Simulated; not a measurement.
The tantalum ion Ta+, configuration [Xe] 4f14 5d3 6s1. All-electron calculation, scalar-relativistic Kohn-Sham, OLYP, spin-polarised, spherical densities, point nucleus; open shells are filled with parallel spins first (spin-orbit coupling, left out, can overturn this in heavy ions). Program: a radial shooting solver on a logarithmic mesh with Libxc functionals.

Local quantities along the radius. ELF = 1/(1 + alpha^2) is the electron localisation function; alpha = (tau - tau_W)/tau_unif compares the Pauli kinetic energy density with that of the uniform gas (summed over spins). tau is taken from the large components.

r (bohr)	ELF	alpha
0.001105	0.999	0.02369
0.001509	0.999	0.02563
0.002062	0.999	0.02891
0.002816	0.999	0.03443
0.003848	0.998	0.04394
0.005257	0.996	0.06131
0.007239	0.991	0.09712
0.00989	0.970	0.1753
0.01351	0.881	0.3672
0.01846	0.598	0.8198
0.02522	0.342	1.388
0.03445	0.430	1.152
0.04706	0.690	0.6700
0.06481	0.710	0.6398
0.08854	0.417	1.183
0.121	0.425	1.164
0.1653	0.713	0.6351
0.2258	0.534	0.9336
0.3084	0.288	1.573
0.4214	0.679	0.6874
0.5803	0.621	0.7819
0.7927	0.349	1.367
1.083	0.496	1.008
1.48	0.560	0.8871
2.021	0.365	1.320
2.761	0.389	1.252
3.772	0.366	1.315
5.195	0.125	2.645
7.097	0.008	11.02

On this mesh the ELF has minima near r = 0.025, 0.10, 0.31, 0.79, 2.4 bohr, which separate the shells, and maxima near 0.055 (0.74), 0.17 (0.71), 0.49 (0.71), 1.3 (0.58), 3.2 (0.41).

Self-consistent cycle (total energy in hartree, residual of the potential): 1: -15597.12334, 1e+01; 2: -15608.16487, 4e+00; 3: -15609.95866, 9e-01; 4: -15609.85517, 9e-01; 5: -15609.96056, 3e-01; 6: -15609.97495, 1e-01; 7: -15609.97716, 3e-02; 8: -15609.97729, 1e-03; 9: -15609.97729, 2e-04; 10: -15609.97729, 1e-04; 11: -15609.97729, 2e-06; 12: -15609.97729, 2e-06; 13: -15609.97729, 4e-08; 14: -15609.97729, 3e-08; 15: -15609.97729, 1e-08.

Time and hardware: the calculation behind this took 0.33 s of wall time on one thread of Arm Neoverse V2. The host was shared with other jobs.
